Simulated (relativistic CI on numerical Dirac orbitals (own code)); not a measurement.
Electric-dipole lines of Cm XVII

These numbers are calculated, not measured: Dirac-Coulomb-Breit CI, KLI orbitals optimised for each configuration, a model potential for QED, unscaled Slater integrals (own radial code, finite nucleus).

CI space (outside the closed core [Xe] 4f14): 5d10 6s2, 5d10 6s 6p, 5d10 6s 5f, 5d10 6s 6d, 5d9 6s2 5f, 5d10 6s 6f, 5d10 5f 6d, 5d10 6p 6d, 5d10 6s 6g, 5d10 5f2, 5d9 5f3, 5d10 6p2, 5d9 5f 6p2, 5d10 5f 6p, 5d9 5f2 6p. Double excitations out of closed p, d and f shells are left out; levels of such configurations are missing from the list, as are those of other unlisted configurations, and high levels can miss mixing partners.

| λ vac (Å) | Lower | Upper | A (s⁻¹) | log gf | S velocity/length |
| --- | --- | --- | --- | --- | --- |
| 74.888 | 5d10 6s2 1S_0 [1] | 5d9 6s2 5f 1P°_1 [99] | 6.81e+12 | 1.23 | 0.55 |
| 181.01 | 5d10 6s 6p 3P°_0 [2] | 5d10 6s 6d 3D_1 [38] | 1.00e+11 | 0.17 | 0.94 |
| 183.09 | 5d10 6s 5f 3F°_4 [6] | 5d10 6s 6d 3D_3 [40] | 5.57e+10 | 0.29 | 0.84 |
| 183.33 | 5d10 6s 5f 1F°_3 [7] | 5d10 6s 6d 1D_2 [41] | 4.75e+10 | 0.08 | 0.92 |
| 183.86 | 5d10 6s 6p 3P°_1 [3] | 5d10 6s 6d 3D_2 [39] | 1.60e+11 | 0.61 | 0.99 |
| 185.98 | 5d10 6s 6p 3P°_1 [3] | 5d10 6s 6d 3D_1 [38] | 5.70e+10 | -0.05 | 0.93 |
| 187.44 | 5d10 6s 5f 3F°_3 [5] | 5d10 6s 6d 3D_2 [39] | 5.29e+10 | 0.14 | 0.85 |
| 188.33 | 5d10 6s 5f 3F°_2 [4] | 5d10 6s 6d 3D_1 [38] | 6.49e+10 | 0.02 | 0.86 |
| 191.95 | 5d10 5f2 3H_5 [15] | 5d10 5f 6d 3G°_4 [56] | 4.18e+10 | 0.32 | 0.83 |
| 192.60 | 5d10 5f2 3H_6 [19] | 5d10 5f 6d 3G°_5 [59] | 4.93e+10 | 0.48 | 0.84 |
| 193.25 | 5d10 5f2 1I_6 [25] | 5d10 5f 6d 1H°_5 [70] | 5.79e+10 | 0.55 | 0.84 |
| 195.81 | 5d10 5f 6p 3G_3 [10] | 5d10 5f 6d 3G°_3 [47] | 4.79e+10 | 0.28 | 0.73 |
| 196.22 | 5d10 5f 6p 3G_3 [10] | 5d10 5f 6d 3H°_4 [46] | 9.01e+10 | 0.67 | 0.77 |
| 196.49 | 5d10 5f2 3F_3 [16] | 5d10 5f 6d 3F°_3 [50] | 8.21e+10 | 0.52 | 0.76 |
| 196.69 | 5d10 5f2 3H_4 [11] | 5d10 5f 6d 3G°_3 [47] | 5.79e+10 | 0.37 | 0.82 |
| 196.86 | 5d10 5f2 1G_4 [14] | 5d10 5f 6d 3G°_4 [49] | 6.00e+10 | 0.50 | 0.76 |
| 197.48 | 5d10 5f 6p 3F_2 [12] | 5d10 5f 6d 3F°_2 [45] | 9.99e+10 | 0.47 | 0.77 |
| 200.39 | 5d10 5f2 3F_4 [20] | 5d10 5f 6d 3H°_5 [52] | 4.62e+10 | 0.49 | 0.81 |
| 225.67 | 5d10 6s 6p 3P°_0 [2] | 5d10 6p2 3P_1 [30] | 4.47e+10 | 0.01 | 1.48 |
| 229.21 | 5d10 6s 6p 1P°_1 [9] | 5d10 6p2 1D_2 [42] | 1.53e+11 | 0.78 | 1.18 |
| 231.56 | 5d10 6s 5f 3F°_2 [4] | 5d10 5f 6p 3D_1 [33] | 5.60e+10 | 0.13 | 1.40 |
| 231.99 | 5d10 6s 6d 3D_2 [39] | 5d10 6s 6f 3F°_3 [94] | 1.94e+11 | 1.04 | 0.89 |
| 232.68 | 5d10 6s 6d 3D_1 [38] | 5d10 6s 6f 3F°_2 [92] | 1.58e+11 | 0.81 | 0.89 |
| 233.61 | 5d10 6s 5f 3F°_2 [4] | 5d10 5f 6p 3D_2 [32] | 2.26e+10 | -0.03 | 1.52 |
| 233.94 | 5d10 6s 5f 1F°_3 [7] | 5d10 5f 6p 1D_2 [37] | 3.84e+10 | 0.20 | 1.40 |
| 234.89 | 5d10 6s 5f 3F°_4 [6] | 5d10 5f 6p 1G_4 [36] | 2.14e+10 | 0.20 | 1.59 |
| 235.36 | 5d10 6s 6p 3P°_1 [3] | 5d10 6p2 1D_2 [29] | 2.09e+10 | -0.06 | 1.60 |
| 236.91 | 5d10 6s 5f 3F°_4 [6] | 5d10 5f 6p 3G_5 [35] | 5.64e+10 | 0.72 | 1.61 |
| 237.37 | 5d10 6s 5f 3F°_3 [5] | 5d10 5f 6p 3G_4 [31] | 4.60e+10 | 0.54 | 1.62 |
| 240.04 | 5d10 6s 6d 3D_3 [40] | 5d10 6s 6f 3F°_4 [96] | 1.99e+11 | 1.19 | 0.91 |
| 240.68 | 5d10 6s 5f 1F°_3 [7] | 5d10 5f 6p 1G_4 [36] | 2.81e+10 | 0.34 | 1.67 |
| 241.03 | 5d10 6s 5f 3F°_2 [4] | 5d10 5f 6p 3F_3 [28] | 2.49e+10 | 0.18 | 1.61 |
| 243.20 | 5d10 6s 5f 3F°_3 [5] | 5d10 5f 6p 3F_3 [28] | 2.32e+10 | 0.16 | 1.60 |
| 243.73 | 5d10 6s 5f 1F°_3 [7] | 5d10 5f 6p 3D_3 [34] | 3.08e+10 | 0.28 | 1.61 |
| 246.15 | 5d10 6s2 1S_0 [1] | 5d10 6s 6p 1P°_1 [9] | 6.23e+10 | 0.23 | 0.68 |
| 246.88 | 5d10 6s 6p 3P°_2 [8] | 5d10 6s 6d 1D_2 [41] | 4.36e+10 | 0.30 | 1.36 |
| 250.39 | 5d10 6s 6d 1D_2 [41] | 5d10 6p 6d 3P°_2 [95] | 9.42e+10 | 0.65 | 0.77 |
| 252.83 | 5d10 6s 6p 3P°_2 [8] | 5d10 6s 6d 3D_3 [40] | 8.49e+10 | 0.76 | 0.91 |
| 257.07 | 5d10 6s 6d 1D_2 [41] | 5d10 6s 6f 1F°_3 [93] | 7.02e+10 | 0.69 | 0.75 |
| 261.32 | 5d10 6p2 1D_2 [42] | 5d10 6p 6d 1F°_3 [98] | 1.65e+11 | 1.07 | 0.75 |
| 276.95 | 5d10 5f 6p 1G_4 [36] | 5d10 5f 6d 1H°_5 [70] | 3.94e+10 | 0.70 | 0.68 |
| 278.93 | 5d10 5f 6p 3G_4 [31] | 5d10 5f 6d 3G°_5 [59] | 3.88e+10 | 0.70 | 0.68 |
| 279.01 | 5d10 5f 6p 3F_3 [28] | 5d10 5f 6d 3G°_4 [56] | 3.98e+10 | 0.62 | 0.65 |
| 282.36 | 5d10 5f 6p 3G_5 [35] | 5d10 5f 6d 3H°_6 [63] | 4.33e+10 | 0.83 | 0.70 |
| 425.48 | 5d10 6s 5f 3F°_2 [4] | 5d10 5f 6p 3G_3 [10] | 5.06e+09 | -0.02 | 2.25 |

Terms are leading LS components. Brackets give the number of a level in order of energy, since labels repeat. The list gives strong lines, with weight on those to low levels, among the lowest 200 of 1393 levels, so that lines to higher ones, which can be the strongest, are missing. Levels whose partners in the same complex of configurations lie outside the list can be far off, and so can their lines. Rates are taken at the computed energies, electric ones in the length gauge. A velocity-to-length ratio far from 1 marks an uncertain rate.

At this charge transitions that keep the count of f electrons are usually good to a few per cent. Terms inside the open d or f shell come out 10 to 20 % too wide with unscaled integrals. Levels that differ in their count of f electrons can be misplaced by several ten thousand cm⁻¹, since the correlation energy of f electrons is missing or only estimated; rates across such gaps can be off by orders of magnitude.

LS names give the leading component of a level, which can be under half, so a name can repeat, a term be missing and a line seem to break the LS rules.

The run behind this took 2.1 s on one thread of Arm Neoverse V1. The host was shared with other jobs, which can slow a run.
